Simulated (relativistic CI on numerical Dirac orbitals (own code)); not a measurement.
**Md2+: 5f valence photoemission**

Computed with this model: Dirac-Coulomb-Breit CI, KLI orbitals optimised for each configuration, QED by a radiative potential, multiplet model of photoemission in the sudden approximation, unscaled Slater integrals; configurations [Rn] 5f13 → [Rn] 5f12; 300 K; Lorentzian 0.2 eV and Gaussian 0.3 eV FWHM. Energies are those of the free ion, without screening or charge transfer. The energies are binding energies and can lie tens of eV above those of solids. S is read from ⟨S²⟩ = S(S + 1).

Field parameters in Wybourne normalisation. The field is a parameter set, without covalency.

Computed curve for D3d, B20 = 1930, B40 = -2940, B43 = -1650, B60 = 500, B63 = -710, B66 = 230 cm⁻¹, scaled to 100 at the maximum (points under 2 are left out and the grid is thinned):

| Energy (eV) | Intensity |
| --- | --- |
| 21.0 | 2.1 |
| 21.1 | 2.5 |
| 21.3 | 3.7 |
| 21.4 | 4.7 |
| 21.5 | 6.4 |
| 21.6 | 9.3 |
| 21.8 | 27.5 |
| 21.9 | 50.0 |
| 22.0 | 79.4 |
| 22.1 | 100.0 |
| 22.3 | 76.1 |
| 22.4 | 58.1 |
| 22.5 | 56.4 |
| 22.7 | 67.7 |
| 22.8 | 55.4 |
| 22.9 | 36.2 |
| 23.0 | 21.1 |
| 23.2 | 9.2 |
| 23.3 | 7.8 |
| 23.4 | 7.7 |
| 23.5 | 8.7 |
| 23.7 | 18.3 |
| 23.8 | 31.2 |
| 23.9 | 49.5 |
| 24.1 | 73.7 |
| 24.2 | 68.1 |
| 24.3 | 56.9 |
| 24.4 | 50.9 |
| 24.6 | 57.0 |
| 24.7 | 53.9 |
| 24.8 | 42.9 |
| 24.9 | 28.9 |
| 25.1 | 10.2 |
| 25.2 | 6.7 |
| 25.3 | 5.1 |
| 25.4 | 4.2 |
| 25.6 | 3.7 |
| 25.7 | 3.8 |
| 25.8 | 4.5 |
| 26.0 | 9.5 |
| 26.1 | 15.0 |
| 26.2 | 20.9 |
| 26.3 | 23.9 |
| 26.5 | 23.6 |
| 26.6 | 28.6 |
| 26.7 | 39.6 |
| 26.8 | 50.6 |
| 27.0 | 43.1 |
| 27.1 | 30.4 |
| 27.2 | 21.8 |
| 27.4 | 15.2 |
| 27.5 | 11.4 |
| 27.6 | 7.4 |
| 27.7 | 4.7 |
| 27.9 | 2.9 |
| 28.0 | 3.1 |
| 28.1 | 3.8 |
| 28.2 | 4.4 |
| 28.4 | 3.6 |
| 28.5 | 2.5 |

The ground state has S = 0.50, and the centroid lies at 24.10 eV.
